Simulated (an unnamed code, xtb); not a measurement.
One start relaxed at several levels (xtb for GFN2-xTB, else the unnamed code in def2-TZVP with def2 ECPs; the unnamed code runs unrestricted): AlI2, start shape: linear.

```xyz
3

Al     0.0000     0.0000     0.0000
I      0.8327     1.7652     1.8580
I     -0.8327    -1.7652    -1.8580
```
Charge 0, spin multiplicity 2.

The start has about D∞h symmetry, which a relaxation tends to keep; saddle points are then followed down their imaginary modes, and whether a run stops on one can hang on numerical noise. Bonds are judged by distance (1.2 times the sum of covalent radii, 1.32 for bridging hydrogen, 1.5 where pieces are held stiffly; atoms across a flat four-ring of two O, N, S or halogen bridges, and doubly bridged s-block atoms, are not joined).

The multiplicity alone is fixed; the levels may sit in different spatial states.

```csv
level,first stationary point,lowering from it (kcal/mol),final structure,point group,Al–I bonds (Å),lowest mode (cm⁻¹),"rough cost (core-s, shared machine)"
GFN2-xTB,minimum,0.0,"same bonds, linear",D∞h,2.590,36,-
PBE,"saddle of order 2, 138i, 138i cm⁻¹",10.8,"same bonds, bent, 121°",C2v,2.517,63,100
PBE0,"saddle of order 2, 159i, 159i cm⁻¹",13.4,___,C2v,___,68,200
```

### Question
Estimate the withheld PBE0 entries.

### Answer

- PBE0, final structure: same bonds, bent, 120°
- PBE0, Al–I bonds (Å): 2.494

Spin–orbit coupling is left out, which matters for heavy atoms.
GFN2-xTB: This xTB method has no spin polarisation; the multiplicity only sets the occupations.
PBE, PBE0: At the end point <S²> = 0.75.
